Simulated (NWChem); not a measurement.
|  | SMILES | formula | geometry optimised at |
|---|---|---|---|
| A | [SiH]F | SiHF, singlet | PBE-D3(BJ)/def2-SVP |
| B | [W](=[O])([Cl])([Cl])([Cl])[Cl] | WOCl4 | PBE0/def2-SVP |
| C | Cl[Te]Cl | TeCl2 | PBE0/def2-SVP |
| D | C=C1OC(=O)[SiH2]1 | C3H4O2Si | PBE0/def2-SVP |

Question: Rank by dipole moment, lowest first, as NWChem gives it at MPW1K/def2-SVP; def2 core potentials past Kr. Flexible species stand in one conformer each, which need not be the lowest.

Answer: B (0.60 D), A (1.26 D), C (2.38 D), D (4.07 D)
